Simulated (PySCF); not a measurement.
B(F)3(HOMe) (CH4BF3O), SMILES CO.FB(F)F (of its parts, which are bonded in the computed structure), neutral, multiplicity 1.

Coordinates come from a r2SCAN-D4/def2-SVP optimisation. The structure was generated by enumeration; whether it is a known compound was not checked.

Calculation: PySCF with PBE/def2-TZVP.

The molecule is in vacuum.

Problem. Estimate the frontier levels, gap, dipole moment and polarisability. (An estimate is asked for; the answer gives what the named calculation found.)

Solution. 
| Item | Result |
|---|---|
| highest occupied level | -8.46 eV |
| lowest empty level | -0.89 eV |
| orbital gap | 7.56 eV |
| dipole moment | 1.049 e·Å |
| quadrupole, principal values (traceless, Buckingham form, about the centre of nuclear charge) | -6.03, -0.37, 6.40 D·Å |
| mean static polarisability | 34.9 bohr³ (5.18 Å³) |
| polarisability, principal values | 31.9, 33.8, 39.1 bohr³ |
